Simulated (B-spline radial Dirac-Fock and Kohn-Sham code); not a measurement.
**Core and valence levels of Bk⁵⁴⁺**

System: the Bk⁵⁴⁺ ion, [Kr] 4d7; nuclear rms radius 5.8153 fm (A = 247).

The computed values come from a radial finite-basis atomic code: Dirac-Fock (average of configuration) total-energy differences with a finite nucleus, the Breit interaction including its frequency dependence, and self-energy and vacuum-polarisation corrections. Correlation energy is missing from these numbers. Energies are counted from the vacuum level. Subshells whose hole state is unreliable or did not converge are left out.

All terms are in eV, carry their sign (relaxation lowers the binding energy) and add up to the binding energy; ⟨r⟩ is the mean radius of the orbital in the initial state.

```
subshell  −ε (Koopmans)  relaxation    Breit      QED  binding energy  ⟨r⟩ (bohr)
       K       135394.1      -74.58  -580.55  -309.95        134429.0       0.013
      L1        28300.5      -31.56   -75.75   -53.18         28140.0       0.052
      L2        27413.3      -37.55  -124.08    -5.64         27246.1       0.042
      L3        22409.9      -30.66   -64.20    -7.30         22307.7       0.053
      M1         9388.4       -9.08   -16.58   -12.76          9350.0       0.134
      M2         8990.9      -10.30   -26.86    -1.77          8952.0       0.126
      M3         7784.0       -8.12   -13.48    -2.10          7760.3       0.144
      M5         6940.7       -9.87    -8.15     0.23          6922.9       0.130
      N1         4242.8       -1.54    -5.27    -4.06          4232.0       0.275
      N2         4057.1       -1.71    -8.32    -0.54          4046.5       0.270
      N3         3668.5       -1.33    -4.07    -0.68          3662.4       0.298
    N4,5         3347.8       -1.45    -2.73     0.12          3343.8       0.293
```

For the deepest level, K (1s), the Breit terms make up -0.432 % of the binding energy, QED -0.231 % and orbital relaxation -0.055 %.

Spin-orbit splittings: 2p 4938.4 eV, 3p 1191.6 eV, 4p 384.1 eV.

Going to the tabulated ground configuration of the next ion removes an electron from N4,5 (4d), computed at 3343.8 eV. NIST lists 3315 ± 5 eV as the ionisation energy of this species (theoretical), -28.78 eV from the computed value. Where a p, d or f shell is open in either ion the computed value averages over both j values and all terms, while the table refers to the lowest levels; that difference holds spin-orbit splitting (largest in heavy or highly charged ions), term energies where several electrons share open shells, and correlation, and it can reach 10 % or more.
